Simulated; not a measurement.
One change: `CSC(N)F` becomes `N[CH](F)[SnH3]`.

PBE0-D4/def2-TZVP geometries, multiplicity 1. Each molecule was computed in one conformer, which needn't be the lowest.

Elements past krypton have def2 core potentials.

| property | `CSC(N)F` |
| --- | --- |
| size of the dipole moment (B3LYP/def2-TZVPP) / D | 0.84 |
| HOMO energy (ωB97M-V/def2-TZVPP) / eV | -8.93 |
| LUMO energy (PBE0/def2-TZVPP) / eV | 0.63 |
| LUMO energy (B3LYP/def2-TZVPP) / eV | 0.32 |
| HOMO–LUMO gap (ωB97M-V/def2-TZVPP) / eV | 11.28 |
| LUMO energy (ωB97M-V/def2-TZVPP) / eV | 2.34 |

Problem. What does the change do to each property? (An estimate is asked.)

Solution. Computed: 
```tsv
property	`N[CH](F)[SnH3]`	shift
size of the dipole moment (B3LYP/def2-TZVPP) / D	1.21	0.37
HOMO energy (ωB97M-V/def2-TZVPP) / eV	-9.95	-1.02
LUMO energy (PBE0/def2-TZVPP) / eV	0.19	-0.44
LUMO energy (B3LYP/def2-TZVPP) / eV	-0.07	-0.39
HOMO–LUMO gap (ωB97M-V/def2-TZVPP) / eV	11.47	0.19
LUMO energy (ωB97M-V/def2-TZVPP) / eV	1.52	-0.82
```

With PBE0 the HOMO falls by 1.03 eV and the LUMO falls by 0.44 eV, so the gap widens by about 0.59 eV. PBE moves the HOMO by -0.95 eV and ωB97M-V by -1.02 eV. Dipoles are sizes alone; their direction can turn.

B3LYP here is the variant with VWN-RPA as its local correlation; programs differ in this.

Positive LUMOs are unbound, so they and the gaps depend on the basis.

Wall-clock times of runs on species here (10 to 11 atoms): PBE0-D4/def2-TZVPP single point (2 runs), 2 to 2.3 s each; wB97M-V/def2-TZVPP single point (2 runs), 6.5 to 8.5 s each; PBE0-D4/def2-TZVP relaxation (2 runs), 17 to 28 s each. They ran on 4 threads of Arm Neoverse V2 or Intel Xeon Platinum 8488C. The hosts were shared, so the times are rough. The program was a development build.
